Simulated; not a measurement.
Results of a calculation; reference values are marked as such.
Problem. Valence configurations of the rutherfordium ion Rf3+ (all share [Rn]). Code: a radial shooting solver on a logarithmic mesh with Libxc functionals. Model: Dirac Kohn-Sham, BLYP, spin-unpolarised, spherical densities, finite nucleus; open shells fill j = l - 1/2 first; Fermi nuclear charge, rms radius 5.95 fm (estimated from 0.836 A^(1/3) + 0.57 fm). Order these by energy: 5f13 6d1 7p1; 5f13 7p2; 5f13 7s2; 5f13 7s1.5 7p0.5; 5f14 6d0.5 7s0.5; 5f14 7s1; 5f14 7p1; 5f13 7s1 7p1; 5f12 7s1 7p2; 5f13.5 7s1.5.

Solution. From the lowest, in eV above it: 5f14 7s1 0.000; 5f14 6d0.5 7s0.5 0.252; 5f14 7p1 6.186; 5f13.5 7s1.5 8.601; 5f13 7s2 18.639; 5f13 7s1.5 7p0.5 21.937; 5f13 6d1 7p1 24.382; 5f13 7s1 7p1 25.255; 5f13 7p2 31.947; 5f12 7s1 7p2 57.374. NIST lists [Rn] 5f14 7s1 as the ground configuration; this level of theory agrees among the configurations tried. The energies are those of spherical spin-averaged densities, not of single terms.

Timing: 10 timed runs behind this needed 0.26 to 0.29 s of wall time each (median 0.27 s), on one thread (processor not recorded).
